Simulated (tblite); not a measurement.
C₄H₄F₂N (doublet state).
Z-matrix (Å and degrees, GFN2-xTB geometry), rows numbered from 1:
```
C 
C   1  1.5175
N   2  1.2309  1  121.92
C   2  1.4831  1  115.60  3  -179.98
F   4  1.3435  2  114.49  1  -179.83
C   4  1.3322  2  129.97  1     0.19
F   6  1.3313  4  124.37  2     0.01
H   1  1.0875  2  109.46  3  -120.20
H   1  1.0862  2  109.01  3    -0.17
H   1  1.0875  2  109.48  3   119.84
H   6  1.0813  4  122.34  2   179.95
```

Structure optimised with GFN2-xTB, isolated species. This method treats the open shell by occupation alone, without spin polarisation.

Masses are those of the commonest isotopes; rigid-rotor values at the optimised geometry. The values belong to one conformer with, in the numbering `[CH3:1][C:2](=[N:3])/[C:4]([F:5])=[CH:6]\[F:7]`, C1–C2–C4–F5 180°.

Problem. What are A, B and C (cm⁻¹)?

Solution. Ia = 144.76, Ib = 195.15, Ic = 336.73 u·Å²; 505379 MHz·u·Å²/I gives 3491, 2590 and 1501 MHz, that is A = 0.11645, B = 0.08638, C = 0.05006 cm⁻¹.

Problem. What kind of rotor is it?

Solution. An asymmetric top; Ray's κ = 0.094.

Problem. What does the inertial defect say?

Solution. Not planar: Δ = Ic − Ia − Ib = -3.18 u·Å². For a rigid frame Δ = −2 Σ m c², so Σ m c² = 1.59 u·Å² lies off the ab plane, practically all of it from hydrogen. The atom farthest from that plane is 0.89 Å away.

Problem. Give the other two planar moments, Paa and Pbb, and the rms extents of the mass along the axes.

Solution. Paa = Σ m a² = (Ib + Ic − Ia)/2 = 193.56 and Pbb = Σ m b² = (Ia + Ic − Ib)/2 = 143.17 u·Å². With the mass M = 104.03 u, the rms extents √(P/M) along a, b and c are 1.36, 1.17, 0.12 Å.

Problem. Give the coordinates in the principal-axis frame, origin at the centre of mass.

Solution. The sense of each axis is arbitrary; atoms in the order of the calculation.
```
atom  mass (u)   a (Å)   b (Å)   c (Å)
  C1    12.000  -0.315  -1.914   0.003
  C2    12.000  -0.951  -0.537   0.000
  N3    14.003  -2.173  -0.384  -0.003
  C4    12.000  -0.006   0.606   0.001
  F5    18.998  -0.593   1.815   0.001
  C6    12.000   1.326   0.615   0.000
  F7    18.998   2.085  -0.479  -0.002
  H8     1.008   0.304  -2.026   0.891
  H9     1.008  -1.098  -2.666   0.005
 H10     1.008   0.303  -2.030  -0.885
 H11     1.008   1.899   1.532   0.000
```

Problem. Where do the levels up to J = 4 lie, in MHz?

Solution. Above 0(0,0):
J = 1: 1(0,1) 4091, 1(1,1) 4992, 1(1,0) 6081
J = 2: 2(0,2) 11711, 2(1,2) 12084, 2(1,1) 15351, 2(2,1) 18055, 2(2,0) 18615
J = 3: 3(0,3) 22321, 3(1,3) 22428, 3(1,2) 28751, 3(2,2) 30326, 3(2,1) 32548, 3(3,1) 37849, 3(3,0) 38060
J = 4: 4(0,4) 35847, 4(1,4) 35872, 4(1,3) 45561, 4(2,3) 46223, 4(2,2) 51216, 4(3,2) 54952, 4(3,1) 56152, 4(4,1) 64504, 4(4,0) 64569
The levels of one J sum to (2J + 1)J(J + 1)(A + B + C)/3.

Problem. Estimate the classical rotational partition function at 10 K, 25 K and 500 K.

Solution. Point group Cs, symmetry number σ = 1; q = (√π/σ)·√((kT/h)³/(ABC)), k/h = 20836.6 MHz/K: 1450 at 10 K, 5720 at 25 K, 512000 at 500 K.

For this open shell read J as N, the rotation without spin; fine and hyperfine splittings come on top. Its GFN2-xTB frequencies are all real (lowest 30 cm⁻¹). These are rigid-rotor constants of the computed structure; measured ground-state constants (B0) also hold zero-point vibration.

Wall times with 11 atoms in the input: GFN2-xTB geometry optimisation, 0.12 s; GFN2-xTB harmonic vibrations run, 0.23 s. They ran on one thread of Arm Neoverse V1. This isn't a like-for-like benchmark. The hosts were shared with other jobs.
